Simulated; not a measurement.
# Competing steps

Reactants: CH₅NOSi ([NH2][C]([O])[SiH3]) + H₂O (brackets give SMILES or just the links). Saddle points were found for several chosen steps; others may exist. Gas-phase electronic energies, without zero-point energy, by CCSD(T) at an estimated basis limit (MP2 extrapolated from triple and quadruple zeta, plus CCSD(T) − MP2 in triple zeta); the program, def2-TZVPP and QZVPP, frozen cores, on PBE0-D4/def2-TZVP structures. Extrapolation: Hartree–Fock as exp(−7.88 √X), correlation as X^−2.97. No counterpoise correction.

(1) Rank the steps by the energy of their saddle points, lowest first, and give each saddle's height above the lowest. (To be estimated.)
A. hydrogen shift through a shuttle, to CH₅NOSi ([NH][C]([OH])[SiH3]) + H₂O (breaks or loosens H–N, H–O; forms H–O, H–O)
B. hydrogen shift through a shuttle, to CH₅NOSi ([NH2][C]([OH])[SiH2]) + H₂O (breaks or loosens H–O, H–Si; forms H–O, H–O)

(2) Does the lowest of these saddles lead to the lowest end structure (the products still in contact)? (A judgement: the text doesn't fix the answer.)

No T1 diagnostic of these runs exceeds 0.017.

For scale, one of the runs: CCSD(T)/def2-TZVPP, 264 basis functions, launched by `dft run in.yaml --threads 8 --pin off --events-out ev --progress --plain --max-ram 19148MiB`. The run took 2.4 min on 8 CPU threads of an Arm Neoverse V1 (shared host), with 6.7 GiB of host memory at its peak.

Answers

(1) Computed: A (0.00 kcal/mol), B (21.45 kcal/mol). Heights count from the lowest.

The lowest of these saddles lies at 11.84 kcal/mol relative to the separated reactants.

(2) By the calculation: Yes. Relative to the separated reactants, the ends lie at -1.53 (CH₅NOSi ([NH][C]([OH])[SiH3]) + H₂O); 22.16 (CH₅NOSi ([NH2][C]([OH])[SiH2]) + H₂O) kcal/mol.
